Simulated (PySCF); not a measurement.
Problem. What does the GFN2-xTB structure of `C(#CC#N)CC([O-])=O` look like in three dimensions? (Charge -1.)

Solution. 
```
atom  x, y, z in Å
N1     3.8048    1.2140   -0.8712
C2     2.7561    0.8959   -0.4936
C3     1.5465    0.5330   -0.0291
C4     0.4762    0.2240    0.4702
C5    -0.7882   -0.1586    0.9367
C6    -1.7230   -0.6930   -0.3587
O7    -1.6242   -1.8917   -0.5506
O8    -2.3747    0.1996   -0.8708
H9    -1.3339    0.6797    1.3715
H10   -0.7308   -0.9983    1.6305
```

Any rigid rotation of these coordinates is as good. Atoms count from 1 in this order. The C–C distances run from 1.221 Å (C3≡C4, drawn triple) to 1.685 Å (C5–C6, drawn single), a spread of 0.464 Å. C6 (carboxylate carbon) is planar (angles 134.3°, 112.8° and 112.8°, sum 360.0°, 0.01 Å off the plane of its three neighbours).

Bonds between heavy atoms (Å): N1≡C2 1.159, C2–C3 1.346, C3≡C4 1.221, C4–C5 1.401, C5–C6 1.685, C6=O7 1.218, C6–O8 1.218.

The geometry is computed with GFN2-xTB (gas phase).

Point group: Cs (tolerance 0.08 Å). Stationary, but not proved a minimum. Torsions: C4–C5–C6–O7 91°.

One conformer stands for the species.

Timing: the PBE0/pcSseg-1 NMR shielding run behind this (10 atoms in its input) took 14 s (wall time) on one thread of Arm Neoverse V2, with a peak memory of 0.71 GiB. The host was shared with other jobs, which can slow a run.
